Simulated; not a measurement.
La(NMe2)3 (C6H18LaN3). The state is a singlet with charge 0. Geometry PBE-D4/def2-SVP.

```xyz
28

La   -0.442    0.397    0.489
N    -1.547   -1.635    0.240
C    -2.630   -1.681   -0.717
C    -1.313   -2.923    0.850
H    -2.444   -2.389   -1.567
H    -2.804   -0.679   -1.178
H    -3.608   -1.993   -0.263
H    -0.472   -2.876    1.575
H    -2.206   -3.311    1.408
H    -1.050   -3.718    0.103
N     1.606    0.248    1.580
C     1.760   -0.821    2.542
C     2.818    1.020    1.433
H     2.557   -1.559    2.264
H     0.815   -1.408    2.646
H     2.018   -0.455    3.571
H     2.688    1.833    0.684
H     3.143    1.508    2.390
H     3.690    0.404    1.090
N    -0.402    1.700   -1.437
C    -1.145    1.585   -2.670
C     0.550    2.786   -1.480
H    -1.741    2.505   -2.911
H    -1.862    0.735   -2.628
H    -0.486    1.405   -3.560
H     1.118    2.861   -0.522
H     1.317    2.674   -2.291
H     0.072    3.788   -1.643
```

In the def2 sets La takes a core potential; there is no spin–orbit coupling. B3LYP takes the VWN-RPA correlation. Single mean-field runs in def2-TZVP are fitted with def2-universal-jkfit.

Estimate the orbital energies around the gap (eV) with PBE-D4/def2-TZVP, r2SCAN-D4/def2-TZVP, r2SCANh-D4/def2-TZVP, B3LYP-D4/def2-TZVP, PBE0-D4/def2-SVP.


```
orbital  PBE-D4/def2-TZVP  r2SCAN-D4/def2-TZVP  r2SCANh-D4/def2-TZVP  B3LYP-D4/def2-TZVP  PBE0-D4/def2-SVP
 HOMO−9             -8.83                -9.17                 -9.71              -10.07            -10.24
 HOMO−8             -8.53                -8.84                 -9.36               -9.74             -9.92
 HOMO−7             -8.53                -8.84                 -9.36               -9.73             -9.91
 HOMO−6             -8.11                -8.42                 -8.93               -9.30             -9.47
 HOMO−5             -6.49                -6.74                 -7.25               -7.61             -7.76
 HOMO−4             -6.34                -6.59                 -7.09               -7.44             -7.57
 HOMO−3             -6.34                -6.59                 -7.09               -7.44             -7.57
 HOMO−2             -4.41                -4.59                 -5.04               -5.39             -5.48
 HOMO−1             -4.41                -4.58                 -5.03               -5.38             -5.47
   HOMO             -4.17                -4.34                 -4.78               -5.13             -5.19
   LUMO             -1.91                -1.54                 -1.35               -1.59             -1.24
 LUMO+1             -0.54                -0.25                 -0.02               -0.11              0.16
 LUMO+2             -0.53                -0.24                 -0.01               -0.11              0.16
 LUMO+3             -0.09                 0.31                  0.55                0.35              0.50
 LUMO+4             -0.05                 0.32                  0.56                0.49              0.78
 LUMO+5             -0.04                 0.32                  0.56                0.49              0.79
```

Wall time of the runs with 28 atoms in the input: PBE0-D4/def2-SVP single point, 2.9 s; B3LYP-D4/def2-TZVP single point, 3.2 s; PBE-D4/def2-TZVP single point, 3.7 s; r2SCANh-D4/def2-TZVP single point, 4.2 s; r2SCAN-D4/def2-TZVP single point, 4.6 s. They ran on one NVIDIA H100 GPU, with 2 threads of AMD EPYC 7R13. Launch command: `dft run in.yaml --threads 2 --pin off --events-out ev --progress --plain --max-ram 22528MiB --backend cuda --devices 0, --max-vram 18GiB`. This isn't a like-for-like benchmark. The hosts and some GPUs were shared, and the program was a development build.
